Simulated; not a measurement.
Values are calculated unless marked as measured or tabulated.
All-electron atom: Po58+ in [Ar] 3d8. Level of theory: Dirac Kohn-Sham, exchange-only PBE, spin-unpolarised, spherical densities, finite nucleus; open shells fill j = l - 1/2 first; Fermi nuclear charge, rms radius 5.5628 fm (a radial shooting solver on a logarithmic mesh with Libxc functionals).

Normalised radial functions P(r) = r R(r) (large component), r in bohr:

| r | 3d3/2 |
|---|---|
| 0.001142 | 0.0002 |
| 0.001277 | 0.0003 |
| 0.001417 | 0.0004 |
| 0.001585 | 0.0005 |
| 0.001773 | 0.0007 |
| 0.001967 | 0.0008 |
| 0.0022 | 0.0011 |
| 0.002442 | 0.0014 |
| 0.002731 | 0.0018 |
| 0.00303 | 0.0022 |
| 0.003389 | 0.0029 |
| 0.003761 | 0.0037 |
| 0.004207 | 0.0048 |
| 0.004705 | 0.0063 |
| 0.005221 | 0.0081 |
| 0.005839 | 0.0107 |
| 0.006479 | 0.0137 |
| 0.007247 | 0.0180 |
| 0.008042 | 0.0231 |
| 0.008995 | 0.0303 |
| 0.009981 | 0.0390 |
| 0.01116 | 0.0511 |
| 0.01249 | 0.0668 |
| 0.01385 | 0.0854 |
| 0.0155 | 0.1111 |
| 0.0172 | 0.1414 |
| 0.01923 | 0.1827 |
| 0.02134 | 0.2307 |
| 0.02387 | 0.2950 |
| 0.02649 | 0.3686 |
| 0.02963 | 0.4653 |
| 0.03314 | 0.5824 |
| 0.03677 | 0.7116 |
| 0.04113 | 0.8739 |
| 0.04563 | 1.0466 |
| 0.05104 | 1.2551 |
| 0.05664 | 1.4664 |
| 0.06335 | 1.7071 |
| 0.07029 | 1.9346 |
| 0.07862 | 2.1717 |
| 0.08794 | 2.3850 |
| 0.09758 | 2.5460 |
| 0.1091 | 2.6619 |
| 0.1211 | 2.7017 |
| 0.1355 | 2.6598 |
| 0.1503 | 2.5380 |
| 0.1681 | 2.3216 |
| 0.1865 | 2.0542 |
| 0.2086 | 1.7171 |
| 0.2334 | 1.3589 |
| 0.259 | 1.0355 |
| 0.2896 | 0.7238 |
| 0.3214 | 0.4851 |
| 0.3595 | 0.2906 |
| 0.3989 | 0.1659 |
| 0.4461 | 0.0819 |
| 0.495 | 0.0383 |
| 0.5537 | 0.0148 |

3d3/2: eigenvalue -6143.7 eV, 0 radial nodes, <r> = 0.145 bohr, 90 % of the charge inside 0.224 bohr.

Time and hardware: the calculation behind this took 0.06 s on one thread (processor not recorded).
